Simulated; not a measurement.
Species: C$_{5}$H$_{10}$N (charge 0, doublet). It need not be the lowest isomer of its formula. 
Geometry from a B3LYP-D3(BJ)/def2-TZVP optimisation:
```
C
H 1 1.0960
N 1 1.4281 2 108.33
H 3 1.0282 1 106.57 2 -180.00
C 1 1.5456 2 108.59 3 125.23
H 5 1.0894 1 112.39 2 -50.18
H 5 1.0943 6 107.62 1 119.36
C 5 1.5395 6 113.51 7 122.83
H 8 1.0901 5 111.33 6 -89.51
H 8 1.0907 9 106.78 5 -120.42
C 1 1.5456 2 108.59 3 -125.23
H 11 1.0894 1 112.39 2 50.18
H 11 1.0943 12 107.62 1 -119.36
C 11 1.5395 12 113.51 13 -122.83
H 14 1.0901 11 111.33 12 89.51
H 14 1.0907 15 106.78 11 120.42
```
Charge 0, spin multiplicity 2.

Wanted: atomisation energy (electronic, to ground-state atoms), in kcal/mol. Cores are frozen in the correlated levels unless marked. UHF or UKS for open shells. No spin-orbit coupling. Non-relativistic. The coupled-cluster limit lacks core correlation, which all-electron functionals hold. Basis-set limits of correlation are two-point, X^-3; Hartree-Fock from the larger set. [CCSD(T)-MP2]/basis is that difference in the basis named.

| level | program | atomisation energy (kcal/mol) |
|---|---|---|
| HF/6-31G* | unnamed code | 1125.7 |
| PBE/def2-TZVPD | unnamed code | 1556.0 |
| PBE-D3(BJ)/def2-TZVPD | unnamed code + dftd3 | 1564.6 |
| BLYP-D3(BJ)/def2-TZVPD | unnamed code + dftd3 | 1521.3 |
| BLYP/def2-TZVPD | unnamed code | 1503.7 |
| revPBE-D3(BJ)/def2-TZVPD | unnamed code + dftd3 | 1524.4 |
| r2SCAN-D4/def2-TZVPD | unnamed code + dftd4 | 1529.2 |
| B3LYP-D4/def2-TZVPD | unnamed code + dftd4 | 1527.1 |
| PBE0-D3(BJ)/def2-TZVPD | unnamed code + dftd3 | 1542.7 |
| PBE0-D4/def2-TZVPD | unnamed code + dftd4 | 1542.1 |
| r2SCANh/def2-TZVPD | unnamed code | 1520.5 |
| r2SCAN0/def2-TZVPD | unnamed code | 1511.3 |
| wB97M-V/def2-TZVPD | unnamed code | 1528.5 |
| B2GP-PLYP-D3(BJ)/def2-TZVPD | unnamed code + dftd3 | 1506.5 |
| B2GP-PLYP-D4/def2-TZVPD | unnamed code + dftd4 | 1505.3 |
| RPA@PBE/cc-pVTZ | unnamed code | 1429.1 |
| RI-MP2/CBS(cc-pVTZ,cc-pVQZ) | unnamed code | 1538.8 |
| SCS-MP2/STO-3G | unnamed code | 1547.0 |
| CCSD/cc-pVTZ | unnamed code | 1466.1 |
| CCSD(T) with core electrons/cc-pwCVTZ | unnamed code | 1493.5 |
| RI-MP2/CBS(cc-pVTZ,cc-pVQZ)+[CCSD(T)-MP2]/cc-pVTZ | unnamed code | 1523.0 |
